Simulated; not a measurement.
Reaction (formal exchange of groups at a C–Sn bond): `C=[CH][SnH2][CH]=C` + `CS[SiH3]` → `C=CCS[SiH3]` + `C=[CH][SnH3]`

Program: an electronic-structure code. Geometries: PBE0-D4/def2-TZVP. ΔE: electronic, gas phase. CCSD(T)/CBS is the MP2 limit (def2-TZVPP, def2-QZVPP) plus CCSD(T) − MP2 in def2-TZVPP, frozen cores. Functionals use def2-TZVPP. B3LYP here is the variant with VWN-RPA as its local correlation; programs differ in this. def2 core potentials past Kr. For Sn outer-core shells are correlated without core-valence functions, which leaves a few kJ/mol of doubt a bond. One conformer a species, not always the lowest.

`C=[CH][SnH2][CH]=C`:

Z-matrix (Å, degrees):
```
Sn
C 1 2.128
C 1 2.125 2 107.8
H 1 1.712 2 111.1 3 118.0
H 1 1.712 2 109.6 3 -121.1
C 2 1.328 1 121.9 3 -11.2
H 2 1.088 1 119.2 3 168.6
C 3 1.328 1 122.8 2 110.6
H 3 1.088 1 118.6 2 -68.7
H 6 1.087 2 122.2 1 -0.3
H 6 1.088 2 121.9 1 179.9
H 8 1.087 3 122.3 1 0.8
H 8 1.088 3 122.0 1 -179.4
```

`CS[SiH3]`:

Cartesian coordinates in Å:
```
C -0.570 0.767 1.187
S 0.538 1.190 -0.189
Si 0.587 -0.691 -1.174
H -1.550 0.461 0.821
H -0.683 1.669 1.788
H -0.141 -0.019 1.808
H 1.469 -0.522 -2.355
H -0.775 -1.104 -1.607
H 1.125 -1.751 -0.280
```

`C=CCS[SiH3]`:

Z-matrix (Å, degrees):
```
C
C 1 1.485
S 1 1.834 2 112.5
H 1 1.093 2 111.3 3 -116.2
H 1 1.091 2 111.4 3 122.8
C 2 1.326 1 123.9 3 -117.3
H 2 1.087 1 116.0 3 60.8
Si 3 2.131 1 100.3 2 58.2
H 6 1.086 2 121.4 1 -1.1
H 6 1.083 2 121.4 1 179.0
H 8 1.487 3 110.1 1 47.5
H 8 1.484 3 113.6 1 -74.8
H 8 1.484 3 104.7 1 166.0
```

`C=[CH][SnH3]`:

```xyz
9

C     0.470    1.541    0.395
C     0.794    0.319   -0.011
Sn   -0.646   -1.220   -0.276
H    -0.555    1.827    0.616
H     1.218    2.319    0.526
H     1.839    0.096   -0.217
H    -0.643   -1.773   -1.892
H    -2.175   -0.566    0.112
H    -0.304   -2.545    0.747
```

| level | ΔE (kJ/mol) | difference from CCSD(T)/CBS |
| --- | --- | --- |
| r2SCAN-D4 | 2.6 | -9.0 |
| B3LYP-D4 | 3.4 | -8.2 |
| ωB97X-V | 4.6 | -7.0 |
| B2PLYP | 8.5 | -3.1 |
| PBE | 4.0 | -7.6 |
| r2SCAN | 3.2 | -8.4 |
| B3LYP | 7.4 | -4.2 |
| SCS-MP2/def2-TZVPP | 10.2 | -1.4 |
| HF/def2-QZVPP | 8.1 | -3.5 |
| HF/CBS(def2) | 8.2 | -3.4 |
| CCSD(T)/CBS | 11.6 | 0 |

Largest T1 diagnostic among the species: 0.013.

The D4 term adds −4.1 kJ/mol with B3LYP and −2.2 kJ/mol with PBE0; it sums over pairs of atoms, weighted by their polarisabilities, and B3LYP, whose exchange is more repulsive, gets the larger term.

CCSD(T)/CBS has its own doubt, a few kJ/mol and more with outer-core shells, so smaller differences from it don't rank the levels.

Wall-clock times of runs on species here (9 to 13 atoms): PBE0-D4/def2-TZVPP single point (4 runs), 1.2 to 4.6 s each; r2SCAN-D4/def2-TZVPP single point (4 runs), 2.2 to 7 s each; wB97X-V/def2-TZVPP single point (4 runs), 3.5 to 11 s each; MP2/def2-QZVPP single point (4 runs), 6.5 to 40 s each; PBE0-D4/def2-TZVP vibrational analysis (3 runs), 39 s to 3.4 min each; CCSD(T)/def2-TZVPP single point (4 runs), 16 s to 8.6 min each. They ran on 2 to 4 threads of Arm Neoverse V1 or Arm Neoverse V2 (where recorded). Some hosts were shared, so the times are rough. The program was a development build.
